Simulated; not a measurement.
The numbers below are computed, except where a source is named.
Sg14+, configuration [Rn] 5f6 (the NIST ground configuration).

Code: a radial shooting solver on a logarithmic mesh with Libxc functionals. Model: scalar-relativistic Kohn-Sham, MS2 meta-GGA, spin-unpolarised, spherical densities, finite nucleus; meta-GGA in the generalised Kohn-Sham scheme; Fermi nuclear charge, rms radius 5.97 fm (estimated from 0.836 A^(1/3) + 0.57 fm).

Energy parts (eV):
total: -1099066.09
kinetic: 1393147.46
electron-nucleus: -2847138.75
Hartree: 371217.45
exchange-correlation: -16292.24

Orbitals (lengths in bohr, moments of r in powers of bohr; r(90%) holds 90 % of the orbital's charge):
orbital  occ.  eigenvalue (eV)  r(90%)      <r^2>
1s          2        -166082.0  0.0205  0.0001701
2s          2        -33176.19  0.0718   0.002490
2p          6        -25914.53  0.0734   0.002455
3s          2        -8974.399   0.174    0.01607
3p          6        -7017.024   0.189    0.01853
3d         10        -5684.878   0.179    0.01570
4s          2        -2694.288   0.361    0.07208
4p          6        -2057.916   0.402    0.08837
4d         10        -1548.646   0.424    0.09527
4f         14        -1056.345   0.420    0.08758
5s          2        -868.7563   0.705     0.2815
5p          6        -657.9477   0.804     0.3634
5d         10        -472.9892   0.913     0.4585
6s          2        -337.9547    1.35      1.047
5f          6        -297.5461    1.09     0.6279
6p          6        -270.2843    1.56      1.395

The highest occupied level is 6p at -270.28 eV. Summed over all electrons, <r^2> = 24.73 bohr^2, which gives a Langevin (diamagnetic) susceptibility term of -19.6 x 10^-6 cm^3/mol. For comparison, the ionisation energy in NIST's Atomic Spectra Database is 306 eV (theoretical). In exact Kohn-Sham theory the highest level is minus the ionisation energy, but local and semilocal functionals leave it too shallow, through self-interaction and a potential that decays too fast; potentials with the right tail come closer.

Beside tabulated values, note that spin-unpolarised runs miss the spin-polarisation part of the exchange energy of open shells, and scalar-relativistic runs lack spin-orbit coupling.

The run behind this took 0.18 s of wall time on one thread (processor not recorded).
